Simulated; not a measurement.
A set of 12 reactions (ligand exchange), with CCSD(T)/CBS values in kJ/mol:

```csv
reaction,ΔE
`[OH][SnH3]` + `O=CO` → `O=C[O][SnH3]` + H₂O,-37.1
`N[SiH2][GaH2]` + `PS` → `S[PH][GaH2]` + `N[SiH3]`,-57.7
`[OH][AlH][CH2]F` + HCl → `[OH][AlH][Cl]` + `CF`,-193.7
`CBN([SiH3])[SiH3]` + `N=C(F)F` → `FC(F)=N[SiH3]` + `CBN[SiH3]`,-10.5
`S[S][In]([Br])[Br]` + HBr → `[Br][In]([Br])[Br]` + `SS`,-42.6
`C#COC[SiH3]` + `CCBO` → `CCBO[SiH3]` + `C#COC`,-106.0
`N[SiH](N)[Ga]([F])[Cl]` + NH₃ → `[NH2][Ga]([F])[Cl]` + `N[SiH2]N`,-8.7
`F[SiH](S)[GeH3]` + H₂S → `F[SiH](S)S` + GeH₄,-49.7
`O[Si](O)(O)[O][AlH2]` + NH₃ → `N[Si](O)(O)O` + `[OH][AlH2]`,70.7
`C[CH2][Al]([NH2])[F]` + NH₃ → `[NH2][Al]([NH2])[F]` + `CC`,-95.4
`C[O][Cd][F]` + H₂S → `[F][Cd][SH]` + CH₃OH,-102.0
`[F][Ga-]1([Cl])[O]C=CC=[O+]1` + NH₃ → `[NH2][Ga]([F])[Cl]` + `O=C/C=C\O`,123.5
```

Calculated with an electronic-structure code (gas phase, PBE0-D4/def2-TZVP geometries, no zero-point term in ΔE). CBS: MP2 limit from def2 TZ/QZ plus the TZ coupled-cluster correction, frozen cores. This one scheme is used for every species. DFT in def2-TZVPP. B3LYP here is the variant with VWN-RPA as its local correlation; programs differ in this. Elements past krypton have def2 core potentials. For Br, Cd, Ga, Ge, In, Sn outer-core shells are correlated without core-valence functions, which leaves a few kJ/mol of doubt a bond. Scalar relativity is left out up to krypton. One conformer a species, not always the lowest. Close contacts that the SMILES don't draw, and that count in the energies: Ga···S 2.53 Å in `S[PH][GaH2]`.

Q: Give the mean, mean absolute and largest difference (level minus CCSD(T)/CBS, kJ/mol) for: r2SCAN-D4, PBE0-D4, ωB97M-V, PBE, PBE0, B3LYP, HF/def2-TZVPP, MP2/def2-TZVPP, CCSD/def2-TZVPP, CCSD(T)/def2-TZVPP, HF/def2-QZVPP, MP2/def2-QZVPP, SCS-MP2/def2-QZVPP, HF/CBS(def2). (Estimate.)

A: The calculation gave: 
```csv
level,mean,mean absolute,largest
r2SCAN-D4,1.4,3.4,9.4
PBE0-D4,3.1,5.3,15.8
ωB97M-V,1.0,3.0,5.6
PBE,3.9,11.1,-23.4
PBE0,1.3,6.1,11.2
B3LYP,0.5,6.8,14.7
HF/def2-TZVPP,-4.9,17.9,28.0
MP2/def2-TZVPP,-2.0,3.8,-10.0
CCSD/def2-TZVPP,1.0,4.1,8.8
CCSD(T)/def2-TZVPP,1.6,2.5,7.3
HF/def2-QZVPP,-5.0,18.3,-27.8
MP2/def2-QZVPP,-2.9,3.4,-7.4
SCS-MP2/def2-QZVPP,-2.4,4.0,-11.2
HF/CBS(def2),-5.1,18.3,-28.1
```

The largest T1 diagnostic in the set is 0.018, for `O=C/C=C\O` (customary mark 0.02).

CCSD(T)/CBS is a level of theory with its own doubt, and the functionals carry their triple-zeta basis error, so these figures describe this set and don't rank the functionals.

Wall times of runs on species here (2 to 15 atoms): PBE0-D4/def2-TZVPP single point (43 runs), 0.2 to 11 s each on 2 to 4 threads, plus one NVIDIA H100 GPU for 3 of the runs; wB97M-V/def2-TZVPP single point (43 runs), 0.55 to 31 s each on 2 to 4 threads, plus one NVIDIA H100 GPU for 3 of the runs; MP2/def2-QZVPP single point (24 runs), 3.4 to 64 s each on 2 to 4 threads, plus one NVIDIA H100 GPU for 4 of the runs; PBE0-D4/def2-TZVP vibrational analysis (41 runs), 0.8 s to 6 min each on 2 to 4 threads, plus one NVIDIA H100 GPU for 4 of the runs. They ran on various AMD EPYC, Arm Neoverse and Intel Xeon processors (where recorded). Some hosts and some GPUs were shared, so the times are rough. The program was a development build.
